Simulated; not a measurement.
The numbers below are computed, except where a source is named.
Species: the chlorine ion Cl4+. Configuration: [He] 2s2 2p4 3s2 3p1 4p2 (not the ground configuration). Level of theory: scalar-relativistic Kohn-Sham, LDA (Slater exchange, Perdew-Zunger correlation), spin-polarised, spherical densities, finite nucleus; open shells are filled with parallel spins first; Fermi nuclear charge, rms radius 3.3654 fm (a radial shooting solver on a logarithmic mesh with Libxc functionals).

Radial electron density D(r) = 4 pi r^2 rho(r):

| r (bohr) | D(r) (e/bohr) | spin D(r) |
|---|---|---|
| 0.008171 | 2.138 | -0.000140 |
| 0.01056 | 3.276 | 0.0000901 |
| 0.01363 | 4.905 | 0.000944 |
| 0.01747 | 7.045 | 0.00338 |
| 0.02257 | 9.852 | 0.0101 |
| 0.02916 | 13.11 | 0.0273 |
| 0.03766 | 16.36 | 0.0685 |
| 0.04865 | 18.83 | 0.162 |
| 0.06234 | 19.61 | 0.353 |
| 0.08053 | 18.23 | 0.738 |
| 0.104 | 15.16 | 1.42 |
| 0.1344 | 12.27 | 2.48 |
| 0.1722 | 11.67 | 3.77 |
| 0.2224 | 13.66 | 4.99 |
| 0.2873 | 15.76 | 5.42 |
| 0.3712 | 14.58 | 4.58 |
| 0.4794 | 9.830 | 2.93 |
| 0.6144 | 5.307 | 1.69 |
| 0.7936 | 3.667 | 1.40 |
| 1.025 | 3.660 | 1.37 |
| 1.324 | 2.646 | 0.867 |
| 1.697 | 1.323 | 0.540 |
| 2.192 | 1.051 | 0.887 |
| 2.832 | 1.022 | 1.01 |
| 3.658 | 0.4814 | 0.481 |
| 4.725 | 0.08614 | 0.0861 |
| 6.055 | 0.005519 | 0.00552 |

D(r) has 4 maxima, at r = 0.0609, 0.304, 0.962, 2.51 bohr, and minima at 0.160, 0.833, 2.06 bohr, inside which lie 2.21, 8.45, 11.24 electrons.

Run time: the run behind this took 0.1 s (wall time) on one thread (processor not recorded).
